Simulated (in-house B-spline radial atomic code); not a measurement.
Ionisation energies along the 70-electron series, configuration [Xe] 4f14 5d2, as differences of self-consistent energies. NIST's values go from ground level to ground level; the uncertainty of those that are theory runs from under 0.1 % in few-electron ions to several per cent in heavy many-electron ones. Computed with a B-spline radial code for spherical atoms: non-relativistic Hartree-Fock, average of the configuration, point nuclei.

This level leaves out relativity, spin-orbit splitting included, which matters for heavy ions.

| ion | configuration after | ionisation energy (eV) | IE/(q+1)² (eV) | -ε less Coulomb ΔSCF (eV) | tabulated value (eV) | tabulated kind | computed minus tabulated (eV) |
| --- | --- | --- | --- | --- | --- | --- | --- |
| Hf2+ | [Xe] 4f14 5d1 | 21.5 | 2.3909 | 0.48985 | 22.55 | tabulated theory | -1.0 |
| Ta3+ | [Xe] 4f14 5d1 | 35.1 | 2.1916 | 0.49711 | 35 | tabulated theory | 0.1 |
| W4+ | [Xe] 4f14 5d1 | 50.4 | 2.0144 | 0.50594 | 51.6 | semi-empirical | -1.2 |
| Re5+ | [Xe] 4f14 5d1 | ? | ? | ? | ? | tabulated theory | ? |
| Os6+ | [Xe] 4f14 5d1 | 85.6 | 1.7462 | 0.52033 | 85.1 | tabulated theory | 0.5 |
| Ir7+ | [Xe] 4f14 5d1 | ? | ? | ? | ? | tabulated theory | ? |
| Pt8+ | [Xe] 4f14 5d1 | 126.4 | 1.5606 | 0.53153 | 126 | tabulated theory | 0.4 |
| Au9+ | [Xe] 4f14 5d1 | 148.8 | 1.4883 | 0.53652 | 149 | tabulated theory | -0.2 |
| Hg10+ | [Xe] 4f14 5d1 | 172.5 | 1.426 | 0.54129 | 173 | tabulated theory | -0.5 |
| Tl11+ | [Xe] 4f14 5d1 | 197.5 | 1.3717 | 0.5459 | 198 | tabulated theory | -0.5 |
| Pb12+ | [Xe] 4f14 5d1 | 223.7 | 1.3239 | 0.5504 | 224 | tabulated theory | -0.3 |
| Bi13+ | [Xe] 4f14 5d1 | 251.2 | 1.2816 | 0.5548 | 252 | tabulated theory | -0.8 |
| Po14+ | [Xe] 4f14 5d1 | 279.9 | 1.2439 | 0.55914 | 281 | tabulated theory | -1.1 |
| At15+ | [Xe] 4f14 5d1 | 309.8 | 1.21 | 0.56341 | 311 | tabulated theory | -1.2 |
| Rn16+ | [Xe] 4f14 5d1 | 340.8 | 1.1793 | 0.56762 | 342 | tabulated theory | -1.2 |
| Fr17+ | [Xe] 4f14 5d1 | 373.1 | 1.1515 | 0.57177 | 375 | tabulated theory | -1.9 |
| Ra18+ | [Xe] 4f14 5d1 | ? | ? | ? | ? | tabulated theory | ? |
| Ac19+ | [Xe] 4f14 5d1 | 441.1 | 1.1028 | 0.57989 | 444 | tabulated theory | -2.9 |
| Th20+ | [Xe] 4f14 5d1 | 476.9 | 1.0814 | 0.58387 | 480 | tabulated theory | -3.1 |
| Pa21+ | [Xe] 4f14 5d1 | 513.8 | 1.0616 | 0.58778 | 518 | tabulated theory | -4.2 |

Fill in the row of Re5+.

ionisation energy (eV): 67.2; IE/(q+1)² (eV): 1.8674; -ε less Coulomb ΔSCF (eV): 0.51368; tabulated value (eV): 67; computed minus tabulated (eV): 0.2.

Fill in the row of Ir7+.

ionisation energy (eV): 105.3; IE/(q+1)² (eV): 1.6455; -ε less Coulomb ΔSCF (eV): 0.52618; tabulated value (eV): 105; computed minus tabulated (eV): 0.3.

Fill in the row of Ra18+.

ionisation energy (eV): 406.5; IE/(q+1)² (eV): 1.1261; -ε less Coulomb ΔSCF (eV): 0.57586; tabulated value (eV): 409; computed minus tabulated (eV): -2.5.

Cost: 40 timed runs behind this needed 0.07 to 0.29 s of wall time each (median 0.12 s), on one thread (processor not recorded).
